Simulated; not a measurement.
PBE against PBE0 for TaF5 (SMILES [F][Ta]([F])([F])([F])[F]), multiplicity 1. Each level is taken at its own relaxed geometries (where no basis is named, def2-TZVP with def2 ECPs; DFT functionals carry a dispersion term only where D3 is named).

The structure compared is the lowest at PBE0 among those that both levels reach and that pass the checks made (modes over 15 cm⁻¹, clear bonding, no singlet with degenerate open orbitals and, where defined, T1 under 0.022 for singlets or 0.03 for open shells and <S²> within 0.1 of the pure value). Its geometry at PBE0:

```xyz
6

Ta     0.0000     0.0001     0.0000
F      1.2442    -0.7424     1.1914
F     -1.2443     0.7430    -1.1909
F      0.1453     1.6262     0.8621
F      1.1170    -0.3981    -1.4150
F     -1.2622    -1.2287     0.5524
```
Charge 0, spin multiplicity 1.

```tsv
quantity	PBE	PBE0	PBE − PBE0
mean F–Ta bond (Å)	1.877	1.858	+0.019
highest mode (cm⁻¹)	703	742	-39
harmonic zero-point energy (kcal/mol)	6.72	7.01	-0.29
```

The ab initio and DFT runs are restricted. Only some starts were tried; other isomers or loose complexes may lie lower. Modes are matched by rank, not by symmetry. 

PBE0 is itself an approximate functional, so these are differences between two approximations. Differences are taken before rounding.
Like structures have the same bonds, angles within 12° and torsions within 30°; open shells and d-metal species must also agree within 0.045 Å and 12 % in the top mode, and such a diatomic may not be both longer by over 0.015 Å and stiffer by over 3 % at one level, to screen out the grossest mismatches of electronic state.
Spin–orbit coupling is left out, which matters for heavy atoms.
Bonds are judged by distance (1.2 times the sum of covalent radii, 1.32 for bridging hydrogen, 1.5 where pieces are held stiffly; atoms across a flat four-ring of two O, N, S or halogen bridges, and doubly bridged s-block atoms, are not joined).
